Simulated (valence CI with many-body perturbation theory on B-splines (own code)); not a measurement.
# Th¹⁷⁺: what each term of the Hamiltonian does

Calculated by configuration interaction combined with many-body perturbation theory (CI+MBPT): five valence electrons over a frozen Dirac-Fock core [Xe] 4f14, a basis of 7 s, 7 p, 8 d, 6 f, 4 g, 1 h functions for each j, with the one-electron correlation potential Σ1 (screened to all orders), the two-electron term Σ2, the three-electron term Σ3, Breit, model QED; selected single and double excitations, second order for the rest (own B-spline code, finite nucleus).

No measured levels were compared; by estimate terms of the open shell hold to 2 to 4 % of their energy, and close levels can change places. Among the levels kept, up to 290 cm⁻¹ of a level comes from second order outside the variational space, and about a tenth of that is noise between levels of different J, which matters for small intervals. The list stops below the first excitations out of the core. Only levels of the ground parity were solved; by the run's estimate the other parity begins above the list, which can be wrong where configurations are misplaced.

Each rung adds one term. CI alone is the Dirac-Coulomb CI over the frozen core; QED comes last and gives the full result, which names the levels. Energies are above (5d3/2^4 5d5/2) J=5/2 on the same rung, in cm⁻¹.

Levels are named by their leading jj configuration (3d3/2^4 stands for four electrons in 3d with j = 3/2), which in mixed levels can hold well under half, so a name can repeat and another be missing. Letters in brackets count levels of one name in rising energy.

| Level | CI alone |
| --- | --- |
| (5d3/2^3 5d5/2^2) J=5/2 [a] | 45014 |
| (5d3/2^3 5d5/2^2) J=7/2 [a] | 66502 |
| (5d3/2^3 5d5/2^2) J=3/2 [a] | 67478 |
| (5d3/2^3 5d5/2^2) J=11/2 | 72016 |
| (5d3/2^3 5d5/2^2) J=9/2 | 77503 |
| (5d3/2^3 5d5/2^2) J=5/2 [b] | 80235 |
| (5d3/2^3 5d5/2^2) J=1/2 | 82702 |
| (5d3/2^3 5d5/2^2) J=7/2 [b] | 90422 |
| (5d3/2^3 5d5/2^2) J=3/2 [b] | 109170 |
| (5d3/2^2 5d5/2^3) J=5/2 [a] | 110441 |
| (5d3/2^2 5d5/2^3) J=7/2 [a] | 123153 |
| (5d3/2^2 5d5/2^3) J=11/2 | 127582 |
| (5d3/2^2 5d5/2^3) J=9/2 [a] | 129666 |
| (5d3/2^2 5d5/2^3) J=1/2 [a] | 131460 |
| (5d3/2^2 5d5/2^3) J=13/2 | 138503 |
| (5d3/2^2 5d5/2^3) J=3/2 [a] | 134511 |

Q: What do these energies become with core correlation, Breit and QED?

A: (5d3/2^3 5d5/2^2) J=5/2 [a] 45946 (+932); (5d3/2^3 5d5/2^2) J=7/2 [a] 65842 (-661); (5d3/2^3 5d5/2^2) J=3/2 [a] 67849 (+371); (5d3/2^3 5d5/2^2) J=11/2 70383 (-1634); (5d3/2^3 5d5/2^2) J=9/2 76045 (-1458); (5d3/2^3 5d5/2^2) J=5/2 [b] 79591 (-645); (5d3/2^3 5d5/2^2) J=1/2 83066 (+365); (5d3/2^3 5d5/2^2) J=7/2 [b] 88495 (-1927); (5d3/2^3 5d5/2^2) J=3/2 [b] 109750 (+580); (5d3/2^2 5d5/2^3) J=5/2 [a] 112136 (+1695); (5d3/2^2 5d5/2^3) J=7/2 [a] 123436 (+283); (5d3/2^2 5d5/2^3) J=11/2 126683 (-899); (5d3/2^2 5d5/2^3) J=9/2 [a] 129187 (-479); (5d3/2^2 5d5/2^3) J=1/2 [a] 132402 (+942); (5d3/2^2 5d5/2^3) J=13/2 136513 (-1990); (5d3/2^2 5d5/2^3) J=3/2 [a] 136723 (+2212).

Q: How does the ionisation energy move along the ladder, and which term matters most?

A: CI alone 385.74, + Σ1 387.64, + Σ2 389.55, + Σ3 389.60, + Breit 389.53, + QED 389.55 eV. The largest step is Σ2, 1.92 eV, with Σ1 about as large (1.90). NIST lists 389 ± 3 eV (theoretical).

Time and hardware: the calculation behind this needed 8.2 min of wall time on one thread of Arm Neoverse V2. The host was shared with other jobs.
